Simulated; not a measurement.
A set of 12 reactions (ligand exchange), with CCSD(T)/CBS values in kJ/mol:

| reaction | ΔE |
| --- | --- |
| `BCO[SiH2][AlH2]` + `CC(C)N` → `CC(C)[NH][AlH2]` + `BCO[SiH3]` | -112.4 |
| `CB[SiH]([SiH3])Cl` + `N[SiH](O)F` → `CBO[SiH](N)F` + `[SiH3][SiH2]Cl` | -146.9 |
| `FBN[CH2][SnH3]` + `N=C=O` → `O=C=NBF` + `N[CH2][SnH3]` | 29.0 |
| `F[SiH]([AlH2])[AlH][Cl]` + `C/C=C/N` → `C/C=C\[NH][AlH2]` + `F[SiH2][AlH][Cl]` | -84.4 |
| `O=CO[SiH2][SiH3]` + `C[O][Al]([OH])[F]` → `C[O][Al]([F])[O][SiH3]` + `O=CO[SiH3]` | -107.7 |
| `FC[SiH2][NH][AlH2]` + `N[SiH2]F` → `F[SiH2][NH][AlH2]` + `N[SiH2]CF` | 27.3 |
| `C/[C]([GeH3])=C\F` + `O[SiH](O)F` → `O[SiH](F)[O][GeH3]` + `C/C=C\F` | -45.3 |
| `CBBN` + `OCF` → `NBOCF` + `BC` | -136.2 |
| `C[SiH2][B]([AlH2])[SiH3]` + `CB[TeH]` → `CB[Te][AlH2]` + `C[SiH2]B[SiH3]` | -109.1 |
| `N=C[SiH2][SiH2]N` + `C=CS` → `C=CS[SiH2]N` + `N=C[SiH3]` | -62.3 |
| `C#C[SiH2]O` + `O[SiH2][SiH3]` → `O[SiH2]O[SiH2][SiH3]` + `C#C` | -90.3 |
| `SC[SiH2][SeH]` + H₂Se → `[SeH][SeH]` + `[SiH3]CS` | 64.2 |

Computed with an electronic-structure code on PBE0-D4/def2-TZVP structures; ΔE is electronic, products minus reactants. CCSD(T)/CBS adds triple-zeta CCSD(T) − MP2 to the extrapolated MP2 energy (def2 sets, frozen cores). This one scheme is used for every species. Double bonds are as drawn, so ΔE can hold a change between cis and trans. DFT in def2-TZVPP. B3LYP here is the variant with VWN-RPA as its local correlation; programs differ in this. Elements past krypton have def2 core potentials. For Ge, Se, Sn, Te outer-core shells are correlated without core-valence functions, which leaves a few kJ/mol of doubt a bond. Scalar relativity is left out up to krypton. Each species was taken in one conformer, which may not be the lowest. Close contacts that the SMILES don't draw, and that count in the energies: Cl···Al 2.51 Å in `F[SiH]([AlH2])[AlH][Cl]`; Al···F 2.01 Å in `FC[SiH2][NH][AlH2]`.

Give the mean, mean absolute and largest difference (level minus CCSD(T)/CBS, kJ/mol) for: PBE-D4, ωB97X-V, ωB97M-V, B2PLYP, PBE, r2SCAN, B3LYP, MP2/def2-TZVPP, SCS-MP2/def2-TZVPP, HF/def2-QZVPP, SCS-MP2/def2-QZVPP, HF/CBS(def2), MP2/CBS(def2), CCSD/CBS(def2). (Estimate.)

The calculation gave: 
```json
{"level": "PBE-D4", "mean": "11.0", "mean absolute": "13.8", "largest": "29.2"}
{"level": "ωB97X-V", "mean": "0.1", "mean absolute": "2.8", "largest": "-6.5"}
{"level": "ωB97M-V", "mean": "-1.4", "mean absolute": "2.5", "largest": "5.0"}
{"level": "B2PLYP", "mean": "-5.1", "mean absolute": "5.6", "largest": "-9.6"}
{"level": "PBE", "mean": "9.6", "mean absolute": "13.7", "largest": "26.5"}
{"level": "r2SCAN", "mean": "2.3", "mean absolute": "3.9", "largest": "9.8"}
{"level": "B3LYP", "mean": "-4.2", "mean absolute": "6.0", "largest": "-17.5"}
{"level": "MP2/def2-TZVPP", "mean": "-4.7", "mean absolute": "5.9", "largest": "-12.6"}
{"level": "SCS-MP2/def2-TZVPP", "mean": "-7.3", "mean absolute": "7.4", "largest": "-16.0"}
{"level": "HF/def2-QZVPP", "mean": "-18.6", "mean absolute": "18.6", "largest": "-37.6"}
{"level": "SCS-MP2/def2-QZVPP", "mean": "-7.2", "mean absolute": "7.2", "largest": "-15.3"}
{"level": "HF/CBS(def2)", "mean": "-18.8", "mean absolute": "18.8", "largest": "-38.0"}
{"level": "MP2/CBS(def2)", "mean": "-3.9", "mean absolute": "5.6", "largest": "-12.6"}
{"level": "CCSD/CBS(def2)", "mean": "-2.0", "mean absolute": "2.0", "largest": "-4.9"}
```

The largest T1 diagnostic in the set is 0.018, for `N=C=O` (customary mark 0.02).

CCSD(T)/CBS is a level of theory with its own doubt, and the functionals carry their triple-zeta basis error, so these figures describe this set and don't rank the functionals.

Wall times of runs on species here (3 to 15 atoms): PBE-D4/def2-TZVPP single point (48 runs), 0.4 to 5.5 s each on 2 to 4 threads, plus one NVIDIA H100 GPU for 2 of the runs; wB97X-V/def2-TZVPP single point (48 runs), 0.85 to 17 s each on 2 to 4 threads, plus one NVIDIA H100 GPU for 2 of the runs; wB97M-V/def2-TZVPP single point (48 runs), 1.1 to 25 s each on 2 to 4 threads, plus one NVIDIA H100 GPU for 2 of the runs; CCSD(T)/def2-QZVPP single point (9 runs), 5.5 s to 5.6 min each on 2 to 4 threads, plus one NVIDIA H100 GPU for 5 of the runs; PBE0-D4/def2-TZVP relaxation (48 runs), 2.4 s to 2.1 min each on 2 to 4 threads, plus one NVIDIA H100 GPU for 2 of the runs; PBE0-D4/def2-TZVP vibrational analysis (34 runs), 4.5 s to 4.3 min each on 2 to 4 threads. They ran on various AMD EPYC, Arm Neoverse and Intel Xeon processors (where recorded). Some hosts and some GPUs were shared, and the program was a development build.
